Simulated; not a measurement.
All-electron atom: Po8+ in [Xe] 4f14 5d8.

Method: Dirac Kohn-Sham, LDA (Slater exchange, Perdew-Wang correlation), spin-unpolarised, spherical densities, finite nucleus; open shells fill j = l - 1/2 first; Fermi nuclear charge, rms radius 5.5628 fm; computed with a radial shooting solver on a logarithmic mesh with Libxc functionals.

Energy parts (Ry):
total: -44423.5817
kinetic: 52114.0740
electron-nucleus: -112148.3116
Hartree: 16392.9895
exchange-correlation: -782.3336

Orbitals (lengths in bohr, moments of r in powers of bohr; <r^-3> diverges for s and p1/2; r(90%) holds 90 % of the orbital's charge):
orbital  occ.  eigenvalue (Ry)       <r^4>  <r^-3>  r(90%)
1s1/2       2        -6841.191   3.146e-07       -  0.0286
2s1/2       2        -1240.747  0.00004458       -   0.102
2p1/2       2        -1193.983  0.00002608       -  0.0887
2p3/2       4        -1013.646  0.00004328   25460   0.101
3s1/2       2        -307.4282    0.001604       -   0.248
3p1/2       2        -286.0669    0.001381       -   0.240
3p3/2       4        -245.5546    0.002002    6071   0.263
3d3/2       4        -210.2868    0.001301    1070   0.237
3d5/2       6        -201.7226    0.001453   863.5   0.243
4s1/2       2        -77.83328     0.03453       -   0.531
4p1/2       2        -68.47398     0.03606       -   0.538
4p3/2       4        -58.39593     0.05131    1517   0.587
4d3/2       4        -43.10019     0.05774   244.7   0.607
4d5/2       6        -41.21743     0.06399   192.7   0.623
4f5/2       6        -21.29416     0.08714   43.73   0.670
4f7/2       8        -20.85236     0.09193   41.35   0.679
5s1/2       2        -20.74950      0.7327       -    1.14
5p1/2       2        -17.39503      0.9321       -    1.21
5p3/2       4        -15.30104       1.331   314.2    1.32
5d3/2       4        -10.40977       2.546   39.34    1.56
5d5/2       4        -10.11132       2.808   30.79    1.60

The highest occupied level is 5d5/2 at -137.57 eV. The density falls to 0.001 e/bohr^3 at r = 2.51 bohr. For comparison, the ionisation energy in NIST's Atomic Spectra Database is 146 eV (theoretical). In exact Kohn-Sham theory the highest level is minus the ionisation energy; the functional's error, spin-orbit coupling or QED terms that a run lacks, the filling of open shells and the uncertainty of a tabulated value can all part the two. The electron density at the nucleus is 3.202e+06 e/bohr^3. Summed over all electrons, <r^2> = 24.57 bohr^2, which gives a Langevin (diamagnetic) susceptibility term of -19.5 x 10^-6 cm^3/mol.

Beside tabulated values, note that spin-unpolarised runs miss the spin-polarisation part of the exchange energy of open shells.

Time and hardware: the calculation behind this needed 0.12 s of wall time on one thread (processor not recorded).
